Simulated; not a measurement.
# Ga19N19H44 rod of 8 cages (charge 0, multiplicity 1)

These are PBE-D3(BJ)/def2-SVP values and carry that method's errors.

```
Item                                             Value
--------------------------------------  --------------
HOMO                                          -4.32 eV
dipole moment                                  47.10 D
LUMO                                          -2.88 eV
HOMO–LUMO gap                                  1.44 eV
vertical ionisation energy (Delta-SCF)         6.19 eV
total energy                            -37628.0057 Ha
```

Bonds (Å): Ga1–N2 1.992, Ga1–N3 1.912, Ga1–N4 2.130, Ga1–H39 1.570, N2–Ga5 2.122, N2–Ga7 1.894, N2–H40 1.031, N3–Ga6 2.106, N3–Ga8 1.911, N3–Ga9 1.993, N4–Ga10 1.891, N4–Ga11 1.992, N4–H41 1.031, Ga5–N12 1.922, Ga5–N19 1.979, Ga5–H42 1.575, Ga6–N12 2.003, Ga6–H43 1.587, Ga6–H44 1.587, Ga7–N13 1.894, Ga7–N14 2.095, Ga7–N20 1.951, Ga8–N13 1.992, Ga8–N15 2.129, Ga8–H45 1.570, Ga9–N16 2.129, Ga9–H46 1.586, Ga9–H47 1.585, Ga10–N14 1.981, Ga10–N15 1.892, Ga10–N21 2.078, Ga11–N16 1.910, Ga11–N22 2.134, Ga11–H48 1.570, N12–Ga17 1.922, N12–Ga23 2.052, N13–Ga17 2.121, N13–H49 1.031, N14–H50 1.030, N14–H51 1.030, N15–Ga18 1.992, N15–H52 1.031, N16–Ga18 1.910, N16–Ga25 1.973, Ga17–N27 1.979, Ga17–H53 1.575, Ga18–N28 2.135, Ga18–H54 1.570, N19–Ga24 1.929, N19–Ga29 2.081, N19–H55 1.032, N20–Ga24 2.145, N20–H56 1.030, N20–H57 1.030, N21–Ga26 1.992, N21–H58 1.031, N21–H59 1.031, N22–Ga26 1.900, N22–Ga30 1.969, N22–H60 1.031, Ga23–N31 2.024, Ga23–H61 1.591, Ga23–H62 1.591, Ga24–N27 1.930, Ga24–H63 1.577, Ga25–N32 2.165, Ga25–H64 1.584, Ga25–H65 1.584, Ga26–N28 1.900, Ga26–N35 2.039, N27–Ga33 2.081, N27–H66 1.031, N28–Ga34 1.969, N28–H67 1.031, Ga29–N31 1.984, Ga29–H68 1.590, Ga29–H69 1.597, Ga30–N32 1.925, Ga30–N36 2.108, Ga30–H70 1.568, N31–Ga33 1.984, N31–H71 1.034, N32–Ga34 1.926, N32–H72 1.032, Ga33–H73 1.590, Ga33–H74 1.597, Ga34–N38 2.108, Ga34–H75 1.567, N35–Ga37 2.015, N35–H76 1.032, N35–H77 1.032, N36–Ga37 1.970, N36–H78 1.032, N36–H79 1.033, Ga37–N38 1.970, Ga37–H80 1.575, N38–H81 1.032, N38–H82 1.033. Angles (°): N2–Ga1–N3 107.6, N2–Ga1–N4 103.8, N2–Ga1–H39 112.9, N3–Ga1–N4 102.6, N3–Ga1–H39 124.7, N4–Ga1–H39 102.6, Ga1–N2–Ga5 104.8, Ga1–N2–Ga7 115.8, Ga1–N2–H40 109.7, Ga5–N2–Ga7 108.1, Ga5–N2–H40 104.0, Ga7–N2–H40 113.4, Ga1–N3–Ga6 104.8, Ga1–N3–Ga8 121.4, Ga1–N3–Ga9 110.2, Ga6–N3–Ga8 105.0, Ga6–N3–Ga9 103.6, Ga8–N3–Ga9 110.1, Ga1–N4–Ga10 109.0, Ga1–N4–Ga11 103.8, Ga1–N4–H41 104.8, Ga10–N4–Ga11 114.8, Ga10–N4–H41 113.8, Ga11–N4–H41 109.6, N2–Ga5–N12 102.8, N2–Ga5–N19 104.2, N2–Ga5–H42 102.7, N12–Ga5–N19 108.3, N12–Ga5–H42 123.1, N19–Ga5–H42 113.2, N3–Ga6–N12 104.5, N3–Ga6–H43 103.3, N3–Ga6–H44 103.1, N12–Ga6–H43 109.8, N12–Ga6–H44 109.6, H43–Ga6–H44 124.3, N2–Ga7–N13 112.1, N2–Ga7–N14 106.3, N2–Ga7–N20 113.2, N13–Ga7–N14 105.9, N13–Ga7–N20 113.4, N14–Ga7–N20 105.3, N3–Ga8–N13 107.6, N3–Ga8–N15 102.6, N3–Ga8–H45 124.7, N13–Ga8–N15 103.8, N13–Ga8–H45 112.8, N15–Ga8–H45 102.7, N3–Ga9–N16 103.7, N3–Ga9–H46 110.6, N3–Ga9–H47 110.8, N16–Ga9–H46 101.9, N16–Ga9–H47 102.0, H46–Ga9–H47 124.8, N4–Ga10–N14 112.0, N4–Ga10–N15 113.2, N4–Ga10–N21 106.7, N14–Ga10–N15 112.0, N14–Ga10–N21 105.5, N15–Ga10–N21 106.8, N4–Ga11–N16 107.6, N4–Ga11–N22 103.5, N4–Ga11–H48 113.2, N16–Ga11–N22 102.8, N16–Ga11–H48 124.7, N22–Ga11–H48 102.2, Ga5–N12–Ga6 110.7, Ga5–N12–Ga17 118.5, Ga5–N12–Ga23 105.8, Ga6–N12–Ga17 111.0, Ga6–N12–Ga23 103.9, Ga17–N12–Ga23 105.5, Ga7–N13–Ga8 115.9, Ga7–N13–Ga17 108.1, Ga7–N13–H49 113.4, Ga8–N13–Ga17 104.7, Ga8–N13–H49 109.7, Ga17–N13–H49 104.0, Ga7–N14–Ga10 106.4, Ga7–N14–H50 109.4, Ga7–N14–H51 109.2, Ga10–N14–H50 113.0, Ga10–N14–H51 112.8, H50–N14–H51 106.1, Ga8–N15–Ga10 108.9, Ga8–N15–Ga18 104.0, Ga8–N15–H52 104.8, Ga10–N15–Ga18 114.8, Ga10–N15–H52 113.8, Ga18–N15–H52 109.6, Ga9–N16–Ga11 105.0, Ga9–N16–Ga18 104.7, Ga9–N16–Ga25 103.1, Ga11–N16–Ga18 121.6, Ga11–N16–Ga25 110.2, Ga18–N16–Ga25 110.2, N12–Ga17–N13 102.9, N12–Ga17–N27 108.3, N12–Ga17–H53 123.1, N13–Ga17–N27 104.2, N13–Ga17–H53 102.7, N27–Ga17–H53 113.2, N15–Ga18–N16 107.6, N15–Ga18–N28 103.6, N15–Ga18–H54 113.2, N16–Ga18–N28 102.7, N16–Ga18–H54 124.8, N28–Ga18–H54 102.1, Ga5–N19–Ga24 120.8, Ga5–N19–Ga29 106.6, Ga5–N19–H55 109.1, Ga24–N19–Ga29 106.5, Ga24–N19–H55 110.3, Ga29–N19–H55 101.7, Ga7–N20–Ga24 109.5, Ga7–N20–H56 114.0, Ga7–N20–H57 114.1, Ga24–N20–H56 106.4, Ga24–N20–H57 106.5, H56–N20–H57 105.8, Ga10–N21–Ga26 107.1, Ga10–N21–H58 110.0, Ga10–N21–H59 110.0, Ga26–N21–H58 112.0, Ga26–N21–H59 111.9, H58–N21–H59 105.8, Ga11–N22–Ga26 110.3, Ga11–N22–Ga30 105.3, Ga11–N22–H60 104.3, Ga26–N22–Ga30 114.1, Ga26–N22–H60 113.1, Ga30–N22–H60 109.1, N12–Ga23–N31 102.2, N12–Ga23–H61 107.1, N12–Ga23–H62 107.3, N31–Ga23–H61 108.2, N31–Ga23–H62 108.2, H61–Ga23–H62 122.1, N19–Ga24–N20 102.3, N19–Ga24–N27 105.6, N19–Ga24–H63 121.3, N20–Ga24–N27 102.3, N20–Ga24–H63 100.0, N27–Ga24–H63 121.4, N16–Ga25–N32 101.3, N16–Ga25–H64 112.4, N16–Ga25–H65 112.5, N32–Ga25–H64 100.0, N32–Ga25–H65 100.0, H64–Ga25–H65 125.5, N21–Ga26–N22 110.8, N21–Ga26–N28 110.8, N21–Ga26–N35 105.8, N22–Ga26–N28 112.1, N22–Ga26–N35 108.6, N28–Ga26–N35 108.5, Ga17–N27–Ga24 120.8, Ga17–N27–Ga33 106.8, Ga17–N27–H66 109.1, Ga24–N27–Ga33 106.3, Ga24–N27–H66 110.3, Ga33–N27–H66 101.8, Ga18–N28–Ga26 110.4, Ga18–N28–Ga34 105.2, Ga18–N28–H67 104.3, Ga26–N28–Ga34 114.2, Ga26–N28–H67 113.1, Ga34–N28–H67 109.0, N19–Ga29–N31 99.1, N19–Ga29–H68 105.7, N19–Ga29–H69 104.4, N31–Ga29–H68 112.4, N31–Ga29–H69 111.8, H68–Ga29–H69 120.6, N22–Ga30–N32 104.7, N22–Ga30–N36 102.3, N22–Ga30–H70 117.6, N32–Ga30–N36 104.1, N32–Ga30–H70 122.3, N36–Ga30–H70 103.3, Ga23–N31–Ga29 114.4, Ga23–N31–Ga33 114.4, Ga23–N31–H71 102.4, Ga29–N31–Ga33 114.7, Ga29–N31–H71 104.4, Ga33–N31–H71 104.4, Ga25–N32–Ga30 107.0, Ga25–N32–Ga34 106.8, Ga25–N32–H72 98.7, Ga30–N32–Ga34 122.4, Ga30–N32–H72 109.6, Ga34–N32–H72 109.6, N27–Ga33–N31 99.1, N27–Ga33–H73 105.8, N27–Ga33–H74 104.3, N31–Ga33–H73 112.5, N31–Ga33–H74 111.7, H73–Ga33–H74 120.6, N28–Ga34–N32 104.7, N28–Ga34–N38 102.4, N28–Ga34–H75 117.5, N32–Ga34–N38 103.8, N32–Ga34–H75 122.4, N38–Ga34–H75 103.3, Ga26–N35–Ga37 114.1, Ga26–N35–H76 110.6, Ga26–N35–H77 110.5, Ga37–N35–H76 108.4, Ga37–N35–H77 108.5, H76–N35–H77 104.2, Ga30–N36–Ga37 120.2, Ga30–N36–H78 107.4, Ga30–N36–H79 105.1, Ga37–N36–H78 110.4, Ga37–N36–H79 109.2, H78–N36–H79 103.2, N35–Ga37–N36 102.5, N35–Ga37–N38 102.7, N35–Ga37–H80 111.7, N36–Ga37–N38 104.0, N36–Ga37–H80 117.1, N38–Ga37–H80 117.0, Ga34–N38–Ga37 120.2, Ga34–N38–H81 107.5, Ga34–N38–H82 105.0, Ga37–N38–H81 110.4, Ga37–N38–H82 109.1, H81–N38–H82 103.2.
